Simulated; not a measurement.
Results of a calculation; reference values are marked as such.
Q: Numerical settings for the curium ion Cm20+, [Xe] 4f14 5d8. Code: a radial shooting solver on a logarithmic mesh with Libxc functionals. Model: Dirac Kohn-Sham, PBE, spin-unpolarised, spherical densities, finite nucleus; open shells fill j = l - 1/2 first; Fermi nuclear charge, rms radius 5.8153 fm. The defaults (mesh step 0.008 in ln r, mesh end at 40 bohr or more with all orbitals vanishing there, Anderson mixing 0.5 over 9 steps, residual threshold near 1e-9 with the energy settled to 1e-9 hartree or 1e-11 of itself, here a cap of 93 iterations) give E = -31208.742 hartree and 5d5/2 at -505.28 eV in 15 iterations. Times are rough (one thread of a shared host). One setting is changed at a time: mesh step in ln r 0.012; mesh step in ln r 0.02; mesh step in ln r 0.2; mesh end (bohr) 12; mesh end (bohr) 8; residual threshold 1e-13; residual threshold 1e-05; mixing 0.05; linear mixing, mixing 1; linear mixing, mixing 0.5; mixing history 2; iteration cap 2. Which runs fail to converge, and which converge to a wrong energy?

A: Not converged within the cap: mesh step in ln r 0.2; iteration cap 2. No run marked as converged misses the energy by more than 1 mhartree.

Run times: 13 timed runs behind this (2 unconverged or failed) lasted 0.01 to 5.1 s of wall time each (median 0.23 s), on one thread of Intel Xeon Platinum 8488C. The machines were shared with other jobs.
